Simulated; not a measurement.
Reactions of C₅H₈O₃Zn (`CC1=CC(C)=[O+][Zn-]([OH])[O]1`).

Isolated molecules relaxed with PBE0-D4/def2-TZVP; ΔE leaves out vibrations. CBS: MP2 limit from def2 TZ/QZ plus the TZ coupled-cluster correction, frozen cores. This one scheme is used for every species, atoms too. For atomizations the MP2-based limit and the directly extrapolated one differ by several kJ/mol either way, and by 10 to 25 for some Ge, Se and Sn compounds, so smaller differences from it don't rank the levels. DFT in def2-TZVPP. No spin–orbit coupling; open shells (•) take unrestricted orbitals. Spin–orbit coupling would lower the free atoms: a little for C, O. Bonds to Se, Ti, Zn are less sure, by a few kJ/mol each and by 10 to 20 or more in all where they break to atoms, as the def2 sets lack core-valence functions. Scalar relativity is left out up to krypton. One conformer a species, not always the lowest.

```
                                                                                                                     reaction  LDA (SPW92) (kcal/mol)  PBE-D4 (kcal/mol)  B2PLYP (kcal/mol)  CCSD(T)/CBS(def2) (kcal/mol)
                                                             `CC1=CC(C)=[O+][Zn-]([OH])[O]1` → 5 C• + 8 H• + 3 O• + Zn (atom)                  1974.8             1745.4             1674.4                        1692.0
                                  `CC1=CC(C)=[O+][Zn-]([OH])[O]1` + `COB(O)O` → `C[O][Zn][OH]` + `CC1=CC(C)=[O+][B-](O)(O)O1`                    23.8               25.9               30.3                          31.4
`CC1=CC(C)=[O+][Zn-]([OH])[O]1` + `[OH][Ti]([OH])([OH])[SeH]` → `[OH][Zn][SeH]` + `CC1=CC(C)=[O+][Ti-]([OH])([OH])([OH])[O]1`                   -12.5              -12.0               -9.9                         -11.7
                                                `CC1=CC(C)=[O+][Zn-]([OH])[O]1` + HCl → `CC1=CC(C)=[O+][Zn-]([Cl])[O]1` + H₂O                   -22.9              -23.6              -24.1                         -25.6
```

Largest T1 diagnostic: 0.023, for `[OH][Ti]([OH])([OH])[SeH]`.

Wall-clock times of runs on species here (2 to 21 atoms): PBE-D4/def2-TZVPP single point (10 runs), 0.25 to 13 s each on 2 to 5 threads, plus one NVIDIA H100 GPU for 4 of the runs; PBE0-D4/def2-TZVP vibrational analysis (7 runs), 0.8 s to 3.4 min each on 2 to 4 threads, plus one NVIDIA H100 GPU for one of the runs. They ran on various AMD EPYC and Arm Neoverse processors (where recorded). Some hosts and some GPUs were shared, so the times are rough. The program was a development build.
